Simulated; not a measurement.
Program: an electronic-structure code. Geometries: PBE0-D4/def2-TZVP. ΔE: electronic, gas phase. CCSD(T)/CBS is the MP2 limit (def2-TZVPP, def2-QZVPP) plus CCSD(T) − MP2 in def2-TZVPP, frozen cores. This one scheme is used for every species. DFT in def2-TZVPP. B3LYP here is the variant with VWN-RPA as its local correlation; programs differ in this. One conformer a species, not always the lowest.

Consider the cleavage of the Si–B bond: `C[SiH]([SiH3])BN` + H–F → `C[SiH](F)[SiH3]` + `BN`.

`C[SiH]([SiH3])BN`:

```xyz
15

C    -0.418   -1.024    1.848
Si    0.342   -0.345    0.261
Si    0.987    1.884    0.599
B    -0.924   -0.396   -1.305
N    -0.501   -0.788   -2.566
H     0.275   -0.939    2.688
H    -1.327   -0.472    2.100
H    -0.684   -2.076    1.730
H     1.600   -1.099   -0.046
H     1.912    2.024    1.759
H    -0.201    2.744    0.866
H     1.678    2.429   -0.604
H    -2.071   -0.056   -1.190
H    -1.104   -0.792   -3.374
H     0.437   -1.094   -2.767
```

H–F:

Z-matrix (Å, degrees):
```
F
H 1 0.920
```

`C[SiH](F)[SiH3]`:

```xyz
11

C     0.130    0.134    1.724
Si   -0.676    0.492    0.087
F    -0.652    2.083   -0.163
Si    0.424   -0.556   -1.701
H     1.178    0.443    1.727
H     0.091   -0.939    1.934
H    -0.387    0.658    2.531
H    -2.108    0.084    0.121
H     1.850   -0.136   -1.760
H    -0.227   -0.233   -2.999
H     0.376   -2.031   -1.501
```

`BN`:

Cartesian coordinates in Å:
```
B 0.352 0.376 -0.448
N -0.362 -0.386 0.461
H -0.214 1.239 -1.054
H 1.518 0.151 -0.605
H 0.049 -1.127 1.003
H -1.343 -0.253 0.642
```

| level | ΔE (kJ/mol) | difference from CCSD(T)/CBS |
| --- | --- | --- |
| PBE-D4 | -125.8 | 16.4 |
| r2SCAN-D4 | -145.1 | -2.9 |
| PBE0-D4 | -130.3 | 11.9 |
| B3LYP-D4 | -148.9 | -6.7 |
| ωB97X-V | -148.6 | -6.4 |
| ωB97M-V | -150.3 | -8.1 |
| B2PLYP | -155.5 | -13.3 |
| PBE | -132.1 | 10.1 |
| PBE0 | -136.1 | 6.1 |
| B3LYP | -158.7 | -16.5 |
| HF/def2-TZVPP | -180.5 | -38.3 |
| MP2/def2-TZVPP | -144.0 | -1.8 |
| SCS-MP2/def2-TZVPP | -152.1 | -9.9 |
| MP2/def2-QZVPP | -145.4 | -3.2 |
| SCS-MP2/def2-QZVPP | -153.4 | -11.2 |
| HF/CBS(def2) | -183.4 | -41.2 |
| CCSD(T)/CBS | -142.2 | 0 |

Largest T1 diagnostic among the species: 0.013.

In def2-TZVPP, CCSD(T) changes the Hartree–Fock value by +39.2 kJ/mol (the triples alone add +5.6 kJ/mol) and MP2 changes it by +36.5 kJ/mol. From PBE to PBE0 (25 % exact exchange), in def2-TZVPP and without D4, ΔE moves by −4.0 kJ/mol.

CCSD(T)/CBS has its own doubt, a few kJ/mol and more with outer-core shells, so smaller differences from it don't rank the levels.

Wall times of runs on species here (2 to 15 atoms): PBE0-D4/def2-TZVPP single point (4 runs), 0.15 to 4 s each; B97M-V/def2-TZVPP single point (3 runs), 0.45 to 5.5 s each; r2SCAN-D4/def2-TZVPP single point (4 runs), 0.5 to 6 s each; PBE0-D4/def2-TZVP vibrational analysis (3 runs), 1.2 s to 1.7 min each; PBE0-D4/def2-TZVP relaxation (4 runs), 0.76 to 26 s each; CCSD(T)/def2-TZVPP single point (4 runs), 0.25 s to 16 min each. They ran on 2 to 4 threads of Arm Neoverse V2 or Intel Xeon Platinum 8488C (where recorded). Some hosts were shared, so the times are rough. The program was a development build.
